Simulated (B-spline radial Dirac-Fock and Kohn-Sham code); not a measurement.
# Radiative decay of the L3 hole in Bh⁴⁺

System: Bh⁴⁺, configuration 1s2 2s2 2p6 3s2 3p6 3d10 4s2 4p6 4d10 4f14 5s2 5p6 5d10 5f14 6s2 6p6 6d3 (predicted ground configuration).

The run's input, task.json:

```json
{"items": [{
  "Z": 107,
  "q": 4,
  "cfg": [[1, 0, 2], [2, 0, 2], [2, 1, 6], [3, 0, 2], [3, 1, 6], [3, 2, 10], [4, 0, 2], [4, 1, 6], [4, 2, 10], [4, 3, 14], [5, 0, 2], [5, 1, 6], [5, 2, 10], [5, 3, 14], [6, 0, 2], [6, 1, 6], [6, 2, 3]],
  "A": 270,
  "rrms": 5.9733,
  "do": ["binding", "quiet", "decay"],
  "holes": ["K", "L1", "L2", "L3", "M1", "M2", "M3", "M4", "M5", "N1", "N2", "N3", "N4", "N5", "N6", "N7"]
}]}
```

Launch: `python xray_run.py task.json out`

Level of theory: one-electron (LDA, Dirac) transition rates at Dirac-Fock energies; an atomic code on a B-spline grid.

```csv
line,multipole,energy (eV),width (meV),share (%)
L3-M1,E1,15442.3,405,5.61
L3-M2,E2,15926.3,5.47,0.0758
L3-M3,E2,17921.8,5.21,0.0722
L3-M4,E1,18656.8,532,7.36
L3-M5,E1,19013.7,4660,64.5
L3-N1,E1,21912.8,105,1.46
L3-N3,E2,22704.8,1.51,0.0209
L3-N4,E1,23060.6,113,1.56
L3-N5,E1,23155.7,1060,14.7
L3-N6,E2,23624.8,2.50,0.0346
L3-N7,E2,23651.5,13.5,0.186
L3-O1,E1,23818.8,30.2,0.418
L3-O4,E1,24218.6,26.0,0.360
L3-O5,E1,24241.0,244,3.38
L3-P1,E1,24349.3,6.79,0.0940
L3-O7,E2,24417.0,2.55,0.0353
L3-P5,E1,24455.0,8.89,0.123
```

The listed lines hold 100.0 % of the radiative rate. The radiative width is 7.22 eV in the length form and 7.33 eV in the velocity form; the two differ because the transition energies are not eigenvalue differences of the potential that gave the orbitals.

Values without a named source are computed, but for edge energies of neutral atoms, which are taken from tables.
